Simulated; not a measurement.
Reactions of CH8O2Si2 (`OCO[SiH2][SiH3]`).

Computed with an electronic-structure code on PBE0-D4/def2-TZVP structures; ΔE is electronic, products minus reactants. CCSD(T)/CBS is the MP2 limit (def2-TZVPP, def2-QZVPP) plus CCSD(T) − MP2 in def2-TZVPP, frozen cores. This one scheme is used for every species, atoms too. For atomizations the MP2-based limit and the directly extrapolated one differ by several kJ/mol either way, and by 10 to 25 for some Ge, Se and Sn compounds, so smaller differences from it don't rank the levels. DFT in def2-TZVPP. Open shells (•) are unrestricted, without spin–orbit coupling. Spin–orbit coupling would lower the free atoms: a little for C, O, Si. Elements past krypton have def2 core potentials. Bonds to Ga, Ge, In are less sure, by a few kJ/mol each and by 10 to 20 or more in all where they break to atoms, as the def2 sets lack core-valence functions. Scalar relativity is left out up to krypton. Each species was taken in one conformer, which may not be the lowest.

```
                                                                             reaction  HF/CBS(def2) (eV)  ωB97M-V (eV)  CCSD(T)/CBS(def2) (eV)
        `OCO[SiH2][SiH3]` + `B[SiH](O)[SiH3]` → `B[SiH]([SiH3])O[SiH3]` + `OCO[SiH3]`              -1.46         -1.15                   -1.14
                                              `OCO[SiH2][SiH3]` → `O[SiH2]C(O)[SiH3]`              -0.24         -0.46                   -0.44
            `OCO[SiH2][SiH3]` + `N[SiH2][GeH3]` → `N[SiH2]OCO` + `[SiH3][SiH2][GeH3]`              -0.47         -0.51                   -0.51
                                        `OCO[SiH2][SiH3]` + H₂S → `OCO[SiH2]S` + SiH₄              -0.91         -0.94                   -0.89
 `OCO[SiH2][SiH3]` + `[O]1[SiH2][S][GaH]1` → `OCO[SiH3]` + `[SiH3][Ga]1[O][SiH2][S]1`              -0.39         -0.36                   -0.39
                                          `OCO[SiH2][SiH3]` + H₂ → `OCO[SiH3]` + SiH₄              -0.61         -0.31                   -0.26
         `OCO[SiH2][SiH3]` + `[OH][In]([F])[F]` → `OCO[SiH2]O` + `[F][In]([F])[SiH3]`              -1.87         -1.87                   -1.76
`OCO[SiH2][SiH3]` + `F[CH]([SiH3])[GaH2]` → `OCO[SiH2]F` + `[SiH3][CH]([SiH3])[GaH2]`              -3.31         -3.22                   -3.31
                                `OCO[SiH2][SiH3]` + `CBO` → `CBOCO` + `O[SiH2][SiH3]`              -0.06         -0.05                   -0.06
                                         `OCO[SiH2][SiH3]` → C• + 8 H• + 2 O• + 2 Si•              33.32         45.92                   45.98
```

Largest T1 diagnostic: 0.018, for `[OH][In]([F])[F]`.

Wall-clock times of runs on species here (2 to 14 atoms): PBE0-D4/def2-TZVPP single point (23 runs), 0.05 to 6.5 s each on 2 to 4 threads, plus one NVIDIA H100 GPU for one of the runs; CCSD(T)/def2-QZVPP single point (4 runs), 0.15 to 12 s each on 2 threads, plus one NVIDIA H100 GPU for one of the runs; PBE0-D4/def2-TZVP relaxation (23 runs), 0.15 s to 2.8 min each on 2 to 4 threads, plus one NVIDIA H100 GPU for one of the runs; CCSD(T)/def2-TZVPP single point (23 runs), 0.1 s to 11 min each on 2 to 4 threads, plus one NVIDIA H100 GPU for 3 of the runs. They ran on various AMD EPYC, Arm Neoverse and Intel Xeon processors (where recorded). Some hosts and some GPUs were shared with other jobs. The program was a development build.
